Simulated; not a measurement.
Values are calculated unless marked as measured or tabulated.
Neutral lithium, configuration [He] 2p1 (not the ground configuration).

Code: a radial shooting solver on a logarithmic mesh with Libxc functionals. Model: non-relativistic Kohn-Sham, TPSS, spin-polarised, spherical densities, point nucleus; open shells are filled with parallel spins first; meta-GGA in the generalised Kohn-Sham scheme.

Energy parts (Ry):
total: -14.83789
kinetic: 14.74625
electron-nucleus: -33.82013
Hartree: 7.83511
exchange-correlation: -3.59912

Orbitals (lengths in bohr, moments of r in powers of bohr; r(90%) holds 90 % of the orbital's charge):
| orbital | occ. | eigenvalue (Ry) | r(90%) |
|---|---|---|---|
| 1s up | 1 | -3.99901 | 1.04 |
| 1s down | 1 | -3.99231 | 1.04 |
| 2p up | 1 | -0.12618 | 7.65 |

The highest occupied level is 2p up at -1.717 eV. Virial ratio -V/T = 2.00621.

Time and hardware: the run behind this took 0.19 s on one thread (processor not recorded).
